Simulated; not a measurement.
Spin polarisation of the 6p5 shell in Fr2+. Start: [Hg] 6p(up 2.5, down 2.5); electrons of 6p are moved from spin down to spin up, other shells keep equal spins. All-electron calculation, non-relativistic Kohn-Sham, BLYP, spin-polarised, spherical densities, point nucleus. Program: a radial shooting solver on a logarithmic mesh with Libxc functionals.

moment (Bohr magnetons)	E - E(0) (eV)	e(6p up) (eV)	e(6p down) (eV)	6s down minus up (eV)	5d down minus up (eV)
0	0.000	-26.285	-26.285	0.000	0.000
0.25	-0.010	-26.362	-26.206	0.155	0.030
0.5	-0.039	-26.437	-26.124	0.311	0.059
0.75	-0.088	-26.509	-26.040	0.465	0.089
1	-0.156	-26.579	-25.955	0.619	0.118

At moment 1 the spin-polarisation energy is -0.156 eV and the 6p exchange splitting 0.624 eV, that is 0.624 eV per Bohr magneton; E = -I m^2/4 would give I = 0.626 eV.

Cost: 5 timed runs behind this took 0.32 s of wall time each, on one thread (processor not recorded).
